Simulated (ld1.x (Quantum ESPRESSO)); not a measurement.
Building the PAW potential for francium (PBEsol, scalar-relativistic).

ld1.x (Quantum ESPRESSO) 7.5 input, shortened:

```
&input
   title='Fr', zed=87., rel=1, dft='PBESOL', iswitch=3,
   config='[Rn] 6d0 7s0.75 7p0'
 /
 &inputp
   pseudotype=3, lpaw=.true., tm=.true., lloc=-2, rcloc=2.90,
   nlcc=.true., new_core_ps=.true., rcore=2.15,
   which_augfun='BESSEL', rmatch_augfun=1.80
 /
6
7S  1  0   0.75   0.00  2.55  3.25  0.0
7S  1  0   0.00   2.75  2.55  3.25  0.0
6P  2  1   6.00   0.00  4.00  4.35  0.0
7P  3  1   0.00   0.00  4.00  4.35  0.0
6D  3  2   0.00   0.00  3.40  4.35  0.0
6D  3  2   0.00   4.65  3.40  4.35  0.0
 &test
   configts(1)='6p6 6d0 7s0.75 7p0'
 /
```

All-electron outer shells of the reference configuration (PBEsol, scalar-relativistic, ld1.x):

```
shell  level (eV)  outermost node (bohr)  outermost maximum (bohr)
   5d      -58.81                   0.47                      0.90
   6s      -29.73                   0.88                      1.58
   6p      -13.43                   1.01                      1.93
   7s       -3.03                   2.11                      4.47
   7p       -1.23                   2.78                      6.58
   6d       -1.02                   1.28                      3.84
```

(1) Does the generator finish with these settings?

Results:

(1) No. ld1.x (Quantum ESPRESSO) 7.5 stopped with "find_q: problem finding q": no Bessel wave vectors were found that match the logarithmic derivative at the chosen radius.

The run behind this lasted 0.18 s of wall time on one thread (processor not recorded).
